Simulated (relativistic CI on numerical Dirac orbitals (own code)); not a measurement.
Bh XVII: sensitivity of the levels to the model

Base calculation: Dirac-Coulomb-Breit CI, KLI orbitals optimised for each configuration, model QED (radiative potential, 1s self-energy scaled to tabulated hydrogen-like ionisation energies), unscaled Slater integrals.

CI space (outside the closed core [Xe] 4f14 5d10 6p6): 5f5 6s2, 5f7, 5f6 6s, 5f4 6s2 7s, 5f6 7s, 5f4 6s2 7p, 5f3 6s2 7s2, 5f5 7s2. Levels of other configurations are missing.

Variants: (1) valence Slater integrals scaled by 0.9; (2) only the first configuration; (3) only the first 3 configurations. Shifts of the energy above 5f5 6s2 4G°_5/2, in cm⁻¹, for the lowest level and the first level of each name with at least 55 % of one term (blank where a level changes its place among those of its configuration and J or its character, or is not in the variant):

```
           Level      Base     Δ(1)    Δ(2)   Δ(3)
 5f5 6s2 4G°_5/2       0.0      0.0     0.0    0.0
 5f5 6s2 6H°_7/2   27103.7  +1310.2   -57.7  -14.5
 5f5 6s2 6F°_1/2   39767.7   +317.2   -61.4   -8.9
 5f5 6s2 2P°_1/2   80837.5   -967.7   -52.7   +8.8
5f5 6s2 4M°_17/2   83807.4   -734.3  -101.9  -22.6
5f5 6s2 4K°_13/2   97425.0  -1846.4   -79.3   -9.0
 5f5 6s2 4P°_1/2  125159.9  -3281.6   -26.0  +46.7
```

At this charge energies of transitions that change n are usually good to better than 1 %, and those within a shell (Δn = 0) to a few per cent. Terms inside the open d or f shell come out 10 to 20 % too wide with unscaled integrals.

Ionisation energy from the two ground configurations alone: base 373.231 eV. The NIST ASD value (theoretical) is 374 eV.

LS names give the leading component of a level, which can be under half, so a name can repeat, a term be missing and a line seem to break the LS rules.

Run times: 4 timed runs behind this took 0.36 to 2.7 s of wall time each, on one thread (processor not recorded).
